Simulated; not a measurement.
`FCC(F)(F)C(F)(F)F` and `CC(F)C(F)(F)CF` differ in one atom or group.

PBE0-D4/def2-TZVP geometries, multiplicity 1. Each molecule was computed in one conformer, which needn't be the lowest.

```csv
property,`FCC(F)(F)C(F)(F)F`
HOMO–LUMO gap (PBE0/def2-TZVPP) / eV,11.05
LUMO energy (ωB97M-V/def2-TZVPP) / eV,2.67
HOMO–LUMO gap (PBE/def2-TZVPP) / eV,8.11
size of the dipole moment (B3LYP/def2-TZVPP) / D,1.92
LUMO energy (B3LYP/def2-TZVPP) / eV,0.52
HOMO–LUMO gap (B3LYP/def2-TZVPP) / eV,10.51
```

Q: What does the change do to each property? (Best estimate.)

A: Computed: 
```csv
property,`CC(F)C(F)(F)CF`,shift
HOMO–LUMO gap (PBE0/def2-TZVPP) / eV,10.71,-0.34
LUMO energy (ωB97M-V/def2-TZVPP) / eV,2.87,0.20
HOMO–LUMO gap (PBE/def2-TZVPP) / eV,7.95,-0.16
size of the dipole moment (B3LYP/def2-TZVPP) / D,0.52,-1.40
LUMO energy (B3LYP/def2-TZVPP) / eV,1.01,0.49
HOMO–LUMO gap (B3LYP/def2-TZVPP) / eV,10.17,-0.34
```

With PBE0 the HOMO rises by 0.85 eV and the LUMO rises by 0.50 eV, so the gap narrows by about 0.35 eV. PBE moves the HOMO by 0.72 eV and ωB97M-V by 0.88 eV. Dipoles are sizes alone; their direction can turn.

B3LYP here is the variant with VWN-RPA as its local correlation; programs differ in this.

Positive LUMOs are unbound, so they and the gaps depend on the basis.

Wall-clock times of runs on species here (11 to 14 atoms): PBE0-D4/def2-TZVPP single point (2 runs), 6.5 to 12 s each; B97M-V/def2-TZVPP single point (2 runs), 9 to 14 s each; PBE0-D4/def2-TZVP relaxation (2 runs), 24 s each; PBE0-D4/def2-TZVP vibrational analysis, 2 min. They ran on one NVIDIA H100 GPU, with 2 threads of AMD EPYC 7R13. The hosts and some GPUs were shared, and the program was a development build.
